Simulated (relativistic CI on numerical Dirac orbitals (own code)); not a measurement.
**Og⁹⁵⁺: q coefficients and field-shift factors**

These numbers are calculated, not measured: Dirac-Coulomb-Breit CI, KLI orbitals optimised for each configuration, derivatives by finite differences, unscaled Slater integrals, QED left out (own radial code, finite nucleus).

CI space (outside the closed core [Ne]): 3s²3p⁶3d⁵, 3s²3p⁵3d⁶, 3s²3p⁴3d⁷, 3s3p⁶3d⁶, 3p⁶3d⁷, 3s²3p⁶3d⁴4s, 3s3p⁵3d⁷, 3s²3p⁶3d³4s². Levels of other configurations are missing.

With x = (α/α₀)² − 1 an excitation energy changes as ω = ω₀ + qx; K = 2q/ω₀ is the relative enhancement. Terms are leading LS components, so labels can repeat. The field-shift factor is F = δν/δ⟨r²⟩ for the transition from the lowest level.

Lowest level 3s²3p⁶3d⁵ ²D5/2.

| Level | ω₀ (cm⁻¹) | q (cm⁻¹) | K | F (GHz/fm²) |
| --- | --- | --- | --- | --- |
| 3s²3p⁶3d⁵ ⁴P5/2 | 4904674 | 5.362e+06 | 2.19 | 2260 |
| 3s²3p⁶3d⁵ ²H11/2 | 5015565 | 5.26e+06 | 2.1 | 2260 |
| 3s²3p⁶3d⁵ ⁴G7/2 | 5039209 | 5.326e+06 | 2.11 | 2260 |
| 3s²3p⁶3d⁵ ⁴D3/2 | 5097723 | 5.369e+06 | 2.11 | 2270 |
| 3s²3p⁶3d⁵ ²G9/2 | 5135191 | 5.307e+06 | 2.07 | 2270 |
| 3s²3p⁶3d⁵ ²D5/2 | 5216033 | 5.336e+06 | 2.05 | 2270 |
| 3s²3p⁶3d⁵ ²G7/2 | 5272156 | 5.335e+06 | 2.02 | 2270 |
| 3s²3p⁶3d⁵ ²S1/2 | 5330638 | 5.383e+06 | 2.02 | 2280 |
| 3s²3p⁶3d⁵ ²D3/2 | 5602077 | 5.401e+06 | 1.93 | 2320 |
| 3s²3p⁵3d⁶ ⁴G°11/2 | 9773167 | 5.934e+06 | 1.21 | 4160 |
| 3s²3p⁵3d⁶ ²D°5/2 | 9918072 | 5.988e+06 | 1.21 | 4090 |
| 3s²3p⁵3d⁶ ⁴F°9/2 | 9932060 | 5.969e+06 | 1.2 | 4110 |
| 3s²3p⁶3d⁵ ⁶S5/2 | 9942839 | 1.074e+07 | 2.16 | 4520 |

At this charge energies of transitions that change n are usually good to better than 1 %, and those within a shell (Δn = 0) to a few per cent.
